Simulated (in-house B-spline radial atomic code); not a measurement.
Orbital energies and mean radii along the 69-electron series, configuration 1s2 2s2 2p6 3s2 3p6 3d10 4s2 4p6 4d10 4f14 5s2 5p6 5d3/2(1). The effective charge is n√(-2ε), a non-relativistic measure. Computed with an all-electron radial atomic-structure program (B-spline basis): Dirac-Hartree-Fock, jj configuration that fills j = l - 1/2 first, finite nuclei.

For ions that NIST doesn't list, the configuration is carried over from the isoelectronic series.

| ion | Z | energy of 4f7/2 (Eh) | mean radius of 4f7/2 (bohr) | energy of 5s1/2 (Eh) | mean radius of 5s1/2 (bohr) | energy of 5p1/2 (Eh) | mean radius of 5p1/2 (bohr) | energy of 4d5/2 (Eh) | mean radius of 4d5/2 (bohr) | effective charge of 4f7/2 |
| --- | --- | --- | --- | --- | --- | --- | --- | --- | --- | --- |
| Hs39+ | 108 | -78.336 | 0.263 | -68.152 | 0.46305 | -64.059 | 0.46775 | -96.685 | 0.27992 | 50.068 |
| Mt40+ | 109 | -81.626 | 0.25907 | -71.069 | 0.45465 | -66.885 | 0.45887 | -100.31 | 0.27612 | 51.108 |
| Ds41+ | 110 | ? | ? | ? | ? | ? | ? | ? | ? | ? |
| Rg42+ | 111 | -88.386 | 0.25159 | -77.127 | 0.43847 | -72.761 | 0.44179 | -107.75 | 0.26882 | 53.182 |
| Cn43+ | 112 | ? | ? | ? | ? | ? | ? | ? | ? | ? |
| Fl45+ | 114 | -98.978 | 0.24118 | -86.792 | 0.41566 | -82.162 | 0.41774 | -119.38 | 0.25855 | 56.279 |
| Mc46+ | 115 | ? | ? | ? | ? | ? | ? | ? | ? | ? |
| Lv47+ | 116 | -106.34 | 0.23473 | -93.642 | 0.40131 | -88.846 | 0.40262 | -127.45 | 0.25212 | 58.334 |
| Ts48+ | 117 | -110.11 | 0.23164 | -97.196 | 0.39438 | -92.321 | 0.3953 | -131.58 | 0.24903 | 59.359 |
| Og49+ | 118 | -113.94 | 0.22864 | -100.84 | 0.38759 | -95.888 | 0.38813 | -135.77 | 0.246 | 60.382 |

(1) Fill in the row of Ds41+.

(2) Fill in the row of Cn43+.

(3) Fill in the row of Mc46+.

(4) How does the screening of 4f7/2 change?

Answers

(1) energy of 4f7/2 (Eh): -84.976; mean radius of 4f7/2 (bohr): 0.25527; energy of 5s1/2 (Eh): -74.06; mean radius of 5s1/2 (bohr): 0.44646; energy of 5p1/2 (Eh): -69.785; mean radius of 5p1/2 (bohr): 0.45022; energy of 4d5/2 (Eh): -104; mean radius of 4d5/2 (bohr): 0.27242; effective charge of 4f7/2: 52.146.

(2) energy of 4f7/2 (Eh): -91.857; mean radius of 4f7/2 (bohr): 0.24802; energy of 5s1/2 (Eh): -80.27; mean radius of 5s1/2 (bohr): 0.43068; energy of 5p1/2 (Eh): -75.814; mean radius of 5p1/2 (bohr): 0.43358; energy of 4d5/2 (Eh): -111.57; mean radius of 4d5/2 (bohr): 0.26531; effective charge of 4f7/2: 54.216.

(3) energy of 4f7/2 (Eh): -102.63; mean radius of 4f7/2 (bohr): 0.23791; energy of 5s1/2 (Eh): -90.176; mean radius of 5s1/2 (bohr): 0.4084; energy of 5p1/2 (Eh): -85.461; mean radius of 5p1/2 (bohr): 0.41009; energy of 4d5/2 (Eh): -123.39; mean radius of 4d5/2 (bohr): 0.2553; effective charge of 4f7/2: 57.307.

(4) Z less the effective charge goes from 57.93 at Z = 108 to 57.62 at Z = 118.

Time and hardware: 10 timed runs behind this needed 0.68 to 1.1 s of wall time each (median 0.99 s), on one thread (processor not recorded).
